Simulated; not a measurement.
A made-up structure of C2H5BS, closed shell:

```
atom    x (Å)    y (Å)    z (Å)
  C1  -0.0396   0.9368   0.0318
  C2   0.1921  -0.2685  -0.4684
  B3   0.0926  -1.1763   0.5113
  S4  -1.4330  -1.2035  -0.5644
  H5   1.0047   1.3386   0.2849
  H6  -0.7083   1.0547   0.9920
  H7  -0.5565   1.3576  -0.7876
  H8   0.8401  -0.4236  -1.4360
  H9   0.6079  -1.6158   1.4365
```

It is relaxed with PBE-D4/def2-SVP and then PBE0-D4/def2-TZVP. Atoms count as bonded within 1.22 times the sum of their covalent radii (H–H: 0.88 Å). The end point is not checked to be a true minimum.

(1) Does its bonding change? (Judge from chemistry; the calculation decides.)

## Answers

(1) By the calculation: No: no bond forms or breaks.

Where it ends: The first stage lowers the energy by 2.55 eV in 7 steps. It ends as C₂H₅BS ([CH3][CH]1[BH][S]1):
```
atom    x (Å)    y (Å)    z (Å)
  C1  -0.0345   1.1406  -0.0334
  C2   0.1763  -0.2979  -0.4228
  B3   0.0841  -1.4689   0.5602
  S4  -1.3306  -1.4195  -0.4488
  H5   0.9336   1.6051   0.1801
  H6  -0.6542   1.2261   0.8609
  H7  -0.5108   1.7124  -0.8337
  H8   0.7744  -0.4281  -1.3232
  H9   0.5618  -2.0697   1.4605
```

Labels in which every atom is bracketed show which atoms are joined, not bond orders.

For scale, one of the runs: PBE0-D4/def2-TZVP relaxation, 160 basis functions, launched by `dft run in.yaml --threads 2 --pin off --events-out ev --progress --plain --max-ram 4352MiB`. The run took about 22 s on 2 CPU threads of an AMD EPYC 7B13 (shared host).
